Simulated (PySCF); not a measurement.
Molfile (atoms numbered from 1):
```
C11H9N
     RDKit          3D

 21 22  0  0  0  0  0  0  0  0999 V2000
    3.2286   -0.1251   -0.1381 C   0  0  0  0  0  0  0  0  0  0  0  0
    2.6933    0.9600    0.5542 C   0  0  0  0  0  0  0  0  0  0  0  0
    1.3150    1.1491    0.6038 C   0  0  0  0  0  0  0  0  0  0  0  0
    0.4430    0.2585   -0.0386 C   0  0  0  0  0  0  0  0  0  0  0  0
   -1.0330    0.4230   -0.0115 C   0  0  0  0  0  0  0  0  0  0  0  0
   -1.6575    1.5150    0.6122 C   0  0  0  0  0  0  0  0  0  0  0  0
   -3.0444    1.6013    0.5994 C   0  0  0  0  0  0  0  0  0  0  0  0
   -3.7810    0.6035   -0.0328 C   0  0  0  0  0  0  0  0  0  0  0  0
   -3.0752   -0.4413   -0.6282 C   0  0  0  0  0  0  0  0  0  0  0  0
   -1.7527   -0.5288   -0.6185 N   0  0  0  0  0  0  0  0  0  0  0  0
    0.9947   -0.8297   -0.7305 C   0  0  0  0  0  0  0  0  0  0  0  0
    2.3715   -1.0186   -0.7805 C   0  0  0  0  0  0  0  0  0  0  0  0
    4.3100   -0.2738   -0.1758 H   0  0  0  0  0  0  0  0  0  0  0  0
    3.3542    1.6656    1.0631 H   0  0  0  0  0  0  0  0  0  0  0  0
    0.9250    2.0046    1.1577 H   0  0  0  0  0  0  0  0  0  0  0  0
   -1.0703    2.2929    1.1003 H   0  0  0  0  0  0  0  0  0  0  0  0
   -3.5454    2.4452    1.0801 H   0  0  0  0  0  0  0  0  0  0  0  0
   -4.8718    0.6307   -0.0673 H   0  0  0  0  0  0  0  0  0  0  0  0
   -3.6123   -1.2485   -1.1405 H   0  0  0  0  0  0  0  0  0  0  0  0
    0.3082   -1.5186   -1.2245 H   0  0  0  0  0  0  0  0  0  0  0  0
    2.7806   -1.8727   -1.3257 H   0  0  0  0  0  0  0  0  0  0  0  0
  1  2  2  0
  2  3  1  0
  3  4  2  0
  4  5  1  0
  5  6  2  0
  6  7  1  0
  7  8  2  0
  8  9  1  0
  9 10  2  0
  4 11  1  0
 11 12  2  0
 12  1  1  0
 10  5  1  0
  1 13  1  0
  2 14  1  0
  3 15  1  0
  6 16  1  0
  7 17  1  0
  8 18  1  0
  9 19  1  0
 11 20  1  0
 12 21  1  0
M  END
```

Geometry: PBE0-D3(BJ)/def2-SVP; GIAO absolute shieldings from PySCF, gas phase, non-relativistic, averaged over equivalent atoms.

At PBE0/pcSseg-1 (249 basis functions):
```json
{"atoms": "C5", "σ (ppm)": "25.3"}
{"atoms": "C9", "σ (ppm)": "29.3"}
{"atoms": "C7", "σ (ppm)": "42.5"}
{"atoms": "C4", "σ (ppm)": "43.1"}
{"atoms": "C1", "σ (ppm)": "49.0"}
{"atoms": "C2/C12", "σ (ppm)": "50.6"}
{"atoms": "C3/C11", "σ (ppm)": "53.2"}
{"atoms": "C8", "σ (ppm)": "57.5"}
{"atoms": "C6", "σ (ppm)": "62.6"}
{"atoms": "N10", "σ (ppm)": "-80.0"}
{"atoms": "H19", "σ (ppm)": "22.44"}
{"atoms": "H15/H20", "σ (ppm)": "22.53"}
{"atoms": "H16", "σ (ppm)": "23.25"}
{"atoms": "H17", "σ (ppm)": "23.49"}
{"atoms": "H14/H21", "σ (ppm)": "23.70"}
{"atoms": "H13", "σ (ppm)": "23.80"}
{"atoms": "H18", "σ (ppm)": "24.16"}
```

Estimate the result of repeating the calculation with WP04/pcSseg-2.

Results:


| atoms | σ at WP04/pcSseg-2 | change |
| --- | --- | --- |
| C5 | 5.3 | -20.0 |
| C9 | 12.9 | -16.4 |
| C7 | 26.9 | -15.6 |
| C4 | 24.1 | -19.0 |
| C1 | 33.6 | -15.4 |
| C2/C12 | 35.1 | -15.5 |
| C3/C11 | 36.6 | -16.6 |
| C8 | 42.5 | -15.0 |
| C6 | 46.3 | -16.3 |
| N10 | -98.5 | -18.5 |
| H19 | 23.01 | +0.57 |
| H15/H20 | 23.12 | +0.59 |
| H16 | 23.78 | +0.53 |
| H17 | 24.13 | +0.64 |
| H14/H21 | 24.31 | +0.61 |
| H13 | 24.36 | +0.56 |
| H18 | 24.67 | +0.51 |

The largest change is at C5 (substituted aromatic carbon next to a ring nitrogen). Cost: 558 basis functions. The order of the carbon signals changes between the two levels.

Wall-clock times with 21 atoms in the input: PBE0/pcSseg-1 NMR shielding, 35 s; WP04/pcSseg-2 NMR shielding, 2.4 min. They ran on 2 threads of Intel Xeon Platinum 8488C. This isn't a like-for-like benchmark. The hosts were shared, so the times are rough.
